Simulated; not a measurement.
Basis sets compared for cis-Ru(SiMe3)2(CO)4 (C10H18O4RuSi2). Total charge 0; singlet. Geometry PBE-D4/def2-SVP. The program on 2 threads of AMD EPYC 7R13 on a shared host and a share (18 GiB) of an NVIDIA H100 80GB HBM3; times are rough, and most runs start from earlier orbitals.

```xyz
35

C     2.865    0.014    0.802
C     2.783    0.403   -2.239
C     1.139    2.231   -0.457
C    -1.771   -2.473   -1.112
C    -2.545    1.476    0.227
C    -2.991   -1.227    1.594
C    -0.633    0.495    2.435
C     0.914   -2.227   -2.163
C     0.468   -2.075    0.705
C    -0.826    0.108   -2.072
O    -2.684   -3.171   -1.258
O     1.598   -2.798   -2.902
O     0.887   -2.515    1.694
O    -1.161    0.983   -2.758
Ru   -0.240   -1.311   -0.912
Si    1.724    0.433   -0.659
Si   -1.655   -0.050    0.926
H     3.689    0.758    0.836
H     3.318   -0.991    0.688
H     2.338    0.042    1.775
H     3.275   -0.578   -2.396
H     2.177    0.629   -3.140
H     3.579    1.174   -2.163
H     0.552    2.572   -1.333
H     0.527    2.392    0.451
H     2.036    2.882   -0.379
H    -3.142    1.941    1.041
H    -3.241    1.200   -0.590
H    -1.844    2.239   -0.163
H    -3.720   -1.519    0.812
H    -2.549   -2.154    2.013
H    -3.553   -0.721    2.409
H    -0.193   -0.373    2.966
H     0.189    1.190    2.178
H    -1.308    1.019    3.145
```

In the def2 sets Ru takes a core potential; there is no spin–orbit coupling. Single mean-field runs in def2-TZVP are fitted with def2-universal-jkfit.

Binding counts from free atoms (C triplet, O triplet, Ru quintet, Si triplet, H doublet) in the same basis, without a counterpoise term.

| level | functions | energy (Eh) | HOMO (eV) | LUMO (eV) | binding per atom (eV) | wall time |
| --- | --- | --- | --- | --- | --- | --- |
| PBE-D4/def2-SVP | 353 | -1365.1682 | -6.03 | -1.90 | 4.65 | 3.4 s |
| PBE0-D4/def2-SVP | 353 | -1365.1898 | -7.05 | -0.95 | 4.51 | 4.1 s |

Estimate the rows for PBE-D4/def2-TZVP (with forces), PBE0-D4/def2-TZVP.


```json
{"level": "PBE-D4/def2-TZVP (with forces)", "functions": "656", "energy (Eh)": "-1366.1842", "HOMO (eV)": "-6.16", "LUMO (eV)": "-2.07", "binding per atom (eV)": "4.61", "wall time": "5.5 s"}
{"level": "PBE0-D4/def2-TZVP", "functions": "656", "energy (Eh)": "-1366.1958", "HOMO (eV)": "-7.12", "LUMO (eV)": "-1.07", "binding per atom (eV)": "4.48", "wall time": "6 s"}
```
